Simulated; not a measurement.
C4H6CrN6, that is trans-[Cr(NH3)2(CN)4]- with one electron fewer. Total charge 0; triplet. Geometry PBE-D4/def2-SVP, that of the charge -1 quartet; atoms count from 1.

```xyz
17

Cr    0.000    0.000    0.000
N     0.729    0.312   -1.931
H     1.750    0.421   -1.898
H     0.305    1.166   -2.313
H     0.485   -0.489   -2.526
N    -0.729   -0.312    1.932
H    -0.506    0.499    2.520
H    -0.286   -1.153    2.323
H    -1.747   -0.445    1.896
C    -1.079    1.748   -0.114
N    -1.690    2.756   -0.202
C     1.080   -1.748    0.111
N     1.693   -2.755    0.195
C     1.599    1.037    0.775
N     2.519    1.633    1.218
C    -1.601   -1.037   -0.773
N    -2.522   -1.634   -1.212
```

Estimate the Mulliken populations from the PBE0/def2-TZVPD orbitals of the program.


```json
{"atom": "Cr1", "charge (e)": "-0.29", "spin (α − β)": "2.71", "d electrons": "4.20"}
{"atom": "N2", "charge (e)": "-0.40", "spin (α − β)": "-0.10", "d electrons": "–"}
{"atom": "H3", "charge (e)": "0.32", "spin (α − β)": "0.01", "d electrons": "–"}
{"atom": "H4", "charge (e)": "0.26", "spin (α − β)": "0.01", "d electrons": "–"}
{"atom": "H5", "charge (e)": "0.33", "spin (α − β)": "0.01", "d electrons": "–"}
{"atom": "N6", "charge (e)": "-0.40", "spin (α − β)": "-0.10", "d electrons": "–"}
{"atom": "H7", "charge (e)": "0.33", "spin (α − β)": "0.01", "d electrons": "–"}
{"atom": "H8", "charge (e)": "0.26", "spin (α − β)": "0.01", "d electrons": "–"}
{"atom": "H9", "charge (e)": "0.31", "spin (α − β)": "0.01", "d electrons": "–"}
{"atom": "C10", "charge (e)": "0.12", "spin (α − β)": "-0.16", "d electrons": "–"}
{"atom": "N11", "charge (e)": "-0.31", "spin (α − β)": "0.02", "d electrons": "–"}
{"atom": "C12", "charge (e)": "0.12", "spin (α − β)": "-0.16", "d electrons": "–"}
{"atom": "N13", "charge (e)": "-0.31", "spin (α − β)": "0.02", "d electrons": "–"}
{"atom": "C14", "charge (e)": "0.14", "spin (α − β)": "-0.16", "d electrons": "–"}
{"atom": "N15", "charge (e)": "-0.31", "spin (α − β)": "0.02", "d electrons": "–"}
{"atom": "C16", "charge (e)": "0.13", "spin (α − β)": "-0.16", "d electrons": "–"}
{"atom": "N17", "charge (e)": "-0.31", "spin (α − β)": "0.02", "d electrons": "–"}
```
Mulliken values depend strongly on the basis. With diffuse functions, as here, like atoms can get unlike values, and bond orders can come out too low or too high.

Where does the spin sit?

Summed by element: Cr 2.71, N -0.10, H 0.04, C -0.65, of 2 unpaired in all. Largest on single atoms: Cr1 2.71, C14 -0.16, C16 -0.16.

And the Mayer bond orders between heavy atoms (over 0.3)?

Cr1–N2 0.58 (2.09 Å); Cr1–N6 0.58 (2.09 Å); Cr1–C10 0.82 (2.06 Å); Cr1–C12 0.82 (2.06 Å); Cr1–C14 0.80 (2.06 Å); Cr1–C16 0.80 (2.06 Å); C10–N11 2.34 (1.18 Å); C12–N13 2.34 (1.18 Å); C14–N15 2.34 (1.18 Å); C16–N17 2.34 (1.18 Å).
